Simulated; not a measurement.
Coulomb parameter of the 5f shell of the uranium ion U3+ in the model configuration [Rn] 5f2 7s1, as a second difference U = [E(n + 0.5) + E(n - 0.5) - 2 E(n)] / (0.5)^2 with all orbitals relaxed. "Bare": the charge of the atom changes with n. "Screened": the 7s shell takes up the change at fixed total charge, which measures U(5f,5f) + U(7s,7s) - 2 U(5f,7s). Calculated with a radial shooting solver on a logarithmic mesh with Libxc functionals: scalar-relativistic Kohn-Sham, LDA (Slater exchange, Perdew-Wang correlation), spin-unpolarised, spherical densities, point nucleus.

case              configuration  E - E(n) (eV)
start              [Rn] 5f2 7s1          0.000
bare +0.5        [Rn] 5f2.5 7s1        -13.966
bare -0.5        [Rn] 5f1.5 7s1         17.472
screened +0.5  [Rn] 5f2.5 7s0.5         -3.223
screened -0.5  [Rn] 5f1.5 7s1.5          4.160

U(bare) = 14.024 eV, U(screened by 7s) = 3.748 eV, against the Slater integral F0(5f,5f) = 18.439 eV with frozen orbitals.

Run times: 5 timed runs behind this needed 0.18 to 0.19 s of wall time each (median 0.19 s), on one thread (processor not recorded).
